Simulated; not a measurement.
Harmonic frequencies (cm⁻¹) at PBE0-D4/def2-TZVP from the program: 133, 279, 365, 496, 538, 752, 860, 1006, 1057, 1196, 1330, 1352, 1397, 1463, 1851, 2990, 3079, 3718.

Each molecule was computed in one conformer, which needn't be the lowest.

Question: Which molecule is it?
A. `O=CC(O)F`
B. `FC1OCO1`
C. `OC(O)=CF`
D. `[OH][Al]([Cl])[SiH2]Cl`

Answer: A.

Wall-clock times of runs on species here: PBE0-D4/def2-TZVP vibrational analysis (4 runs), 64 to 95 s each. They ran on 2 to 4 threads of various Arm Neoverse and Intel Xeon processors (where recorded). Some shared hosts; development build.
